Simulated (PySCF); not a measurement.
# Electric field gradients and quadrupole coupling constants

Species: C6H11OP.
Structure used (GFN2-xTB), in Å, numbered top down from 1:
```xyz
19
C6H11OP angstrom
C     -2.0660   -1.3719   -0.7004
C     -0.8500   -1.7423    0.1439
C     -0.1654   -0.5420    0.6514
C     -0.1205    0.7646    0.7110
C     -0.7213    2.0535    0.3346
P      1.2667    0.0070    1.6677
C      2.6248    0.0457    0.3222
O      2.3737    1.0088   -0.6695
H     -1.7651   -0.7498   -1.5399
H     -2.5453   -2.2690   -1.0856
H     -2.7892   -0.8211   -0.1034
H     -1.1489   -2.3659    0.9921
H     -0.1422   -2.3253   -0.4530
H     -0.6460    2.7680    1.1536
H     -1.7698    1.9134    0.0737
H     -0.2013    2.4664   -0.5306
H      2.6560   -0.9219   -0.1851
H      3.5962    0.2105    0.8080
H      2.4039    1.8802   -0.2583
```

Field gradients from the PBE0/pcSseg-1 density (PySCF, non-relativistic), principal values in atomic units, ordered |Vxx| ≤ |Vyy| ≤ |Vzz|:

```json
{"atom": "O8", "Vxx": "0.0744", "Vyy": "1.8786", "Vzz": "-1.9530"}
```

Find the asymmetry η = (Vxx − Vyy)/Vzz and the couplings χ = eQV/h (234.96 MHz × Q in barn × V in au), with Q(17O) = −0.0256 b.

```
atom     environment  nucleus     η  χzz (MHz)  χxx (MHz)  χyy (MHz)
  O8  alcohol oxygen      17O  0.92      11.75      -0.45     -11.30
```

At O8 η is above 0.9: Vyy and Vzz are nearly equal in size and opposite in sign, so a small change could swap them and flip the sign of χzz. The tensor is traceless: Vxx + Vyy + Vzz = 0.

What is Vzz at O8 in SI units (1 au = 9.71736 × 10²¹ V/m²)?

-1.9530 au = -18.978 × 10²¹ V/m².

What couplings would deuterons (Q(2H) = 0.00286 b) have in place of the hydrogens, at this geometry?

```csv
atom,bonded to,bond length (Å),Vzz (au),η,χzz (kHz)
H9,C1,1.087,0.3136,0.02,211
H10,C1,1.088,0.3156,0.02,212
H11,C1,1.088,0.3145,0.02,211
H12,C2,1.094,0.2989,0.02,201
H13,C2,1.094,0.2996,0.03,201
H14,C5,1.089,0.3095,0.02,208
H15,C5,1.090,0.3105,0.03,209
H16,C5,1.091,0.3084,0.01,207
H17,C7,1.093,0.3003,0.07,202
H18,C7,1.099,0.2899,0.08,195
H19,O8,0.964,0.4659,0.14,313
```

The structure is a single GFN2-xTB conformer in the gas phase; no vibrational or solvent corrections. GFN2-xTB bond lengths can be off by several hundredths of an ångström, more for odd bonds, and the gradients follow them. The small basis limits the accuracy of the gradients.

The PBE0/pcSseg-1 NMR shielding run behind this (19 atoms in its input) took 34 s of wall time on one thread of Arm Neoverse V1, with a peak memory of 0.91 GiB. The host was shared, so the time is rough.
